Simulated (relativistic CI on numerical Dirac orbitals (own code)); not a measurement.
Computed by Dirac-Coulomb-Breit CI, orbitals from a KLI potential per configuration, a model potential for QED, unscaled Slater integrals (own radial code, finite nucleus).

The strongest absorption lines from the ground level of an ion, among the configurations computed and to levels below about 16300 eV (vacuum wavelength in nm, gf): 0.07639 (0.015), 0.07810 (0.031), 0.08629 (0.027), 0.09021 (0.072), 0.11362 (0.053), 0.12836 (0.28), 0.36641 (1.2), 4.0946 (0.044).

Task: Which ion is it?
A. Cn CII
B. Cn C
C. Cm LXXXVI
D. Cn CIV

Result: A. Cn CII has 11 electrons and the ground level 3s 2S_1/2; the strongest line goes to 3p 2P°_3/2. The pattern of lines fixes the number of electrons, and along that sequence the line energies rise steadily with the charge (about as its square where n changes within one kind of shell, about linearly where n is kept but much faster in heavy ions where fine structure, which grows about as Z⁴, sets the gap, and irregularly where shells cross), which fixes Z. Configurations outside the model, such as inner-shell arrays, can give stronger lines. At this charge energies of transitions that change n are usually good to better than 1 %, and those within a shell (Δn = 0) to a few per cent.

Cost: the run behind this took 1.1 s of wall time on one thread (processor not recorded).
